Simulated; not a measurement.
Reactions of CH₄N₂SSi (`NC1=N[SiH]1S`).

Gas-phase electronic energies from the program, PBE0-D4/def2-TZVP geometries. CBS: MP2 limit from def2 TZ/QZ plus the TZ coupled-cluster correction, frozen cores. This one scheme is used for every species, atoms too. DFT in def2-TZVPP. B3LYP here is the variant with VWN-RPA as its local correlation; programs differ in this. Open shells (•) are unrestricted, without spin–orbit coupling. Spin–orbit coupling would lower the free atoms: a little for C, S, Si. One conformer a species, not always the lowest.

```
                                         reaction  B2PLYP (kJ/mol)  HF/CBS(def2) (kJ/mol)  B3LYP-D4 (kJ/mol)  CCSD(T)/CBS(def2) (kJ/mol)
      `NC1=N[SiH]1S` + CH₄ → `C[SiH]1N=C1N` + H₂S               69                     67                 70                          68
     `NC1=N[SiH]1S` → C• + 4 H• + 2 N• + S• + Si•             3192                   2081               3241                        3222
                 `NC1=N[SiH]1S` → `N=C1N[SiH2]S1`              -87                    -92                -90                         -89
`NC1=N[SiH]1S` + SiH₄ → `NC1=N[SiH]1[SiH3]` + H₂S               65                     77                 62                          64
```

Largest T1 diagnostic: 0.016, for `NC1=N[SiH]1[SiH3]`.

Wall times of runs on species here (3 to 11 atoms): PBE0-D4/def2-TZVPP single point (7 runs), 0.25 to 4 s each; CCSD(T)/def2-TZVPP single point (7 runs), 0.3 s to 2.9 min each. They ran on 2 to 4 threads of Arm Neoverse V1 (where recorded). Some hosts were shared, so the times are rough. The program was a development build.
